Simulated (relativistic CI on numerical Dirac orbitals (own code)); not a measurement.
Mc XXVI: q coefficients and field-shift factors

These numbers are calculated, not measured: Dirac-Coulomb-Breit CI, orbitals from a KLI potential per configuration, derivatives by finite differences, unscaled Slater integrals, QED left out (own radial code, finite nucleus).

CI space (outside the closed core [Xe] 4f14 5d10 6p6): 5f4 6s2, 5f6, 5f5 6s, 5f3 6s2 7s, 5f2 6s2 7s2. Levels of other configurations are missing.

With x = (α/α₀)² − 1 an excitation energy changes as ω = ω₀ + qx; K = 2q/ω₀ is the relative enhancement. Terms are leading LS components, so labels can repeat. The field-shift factor is F = δν/δ⟨r²⟩ for the transition from the lowest level.

Lowest level 5f4 6s2 5I_4.

```
       Level  ω₀ (cm⁻¹)   q (cm⁻¹)       K  F (GHz/fm²)
5f4 6s2 3F_2    24088.3      -3996  -0.332         1.88
5f4 6s2 5I_5    62904.3      66980    2.13         48.5
5f4 6s2 3P_0    73096.7       6914   0.189        -57.6
5f4 6s2 5I_4    77493.2      61470    1.59         49.4
5f4 6s2 5F_1    81648.4      63790    1.56         52.6
5f4 6s2 3K_6    84432.4      69650    1.65         56.3
5f4 6s2 3G_3    89232.1      63610    1.43         51.5
5f4 6s2 3L_7    89452.2      65150    1.46         56.2
5f4 6s2 5G_2    90529.8      63260     1.4         53.1
5f4 6s2 3M_8    92799.2      62870    1.35         55.4
5f4 6s2 5G_3    93491.0      64330    1.38         49.6
5f4 6s2 3P_2    99224.8      66980    1.35         51.7
5f4 6s2 3G_5   109046.6      66200    1.21         56.7
5f4 6s2 3F_4   122458.6      67370     1.1         60.6
5f4 6s2 5D_1   131269.5      70710    1.08         16.4
5f4 6s2 5I_6   140057.6     124100    1.77         88.8
5f4 6s2 5G_4   140144.2      79640    1.14         46.5
5f4 6s2 3H_6   145693.2      77250    1.06           36
5f5 6s 5G°_2   148050.4  1.812e+06    24.5       -14500
5f4 6s2 3G_5   151597.2      86770    1.14         53.7
5f4 6s2 5I_7   151929.2     134000    1.76         98.9
5f4 6s2 5D_2   152542.8      86510    1.13         48.4
5f4 6s2 5D_3   153364.9      81570    1.06           51
```

At this charge transitions that keep the count of f electrons are usually good to a few per cent. Terms inside the open d or f shell come out 10 to 20 % too wide with unscaled integrals. Levels that differ in their count of f electrons can be misplaced by several ten thousand cm⁻¹, since the correlation energy of f electrons is missing or only estimated; rates across such gaps can be off by orders of magnitude.
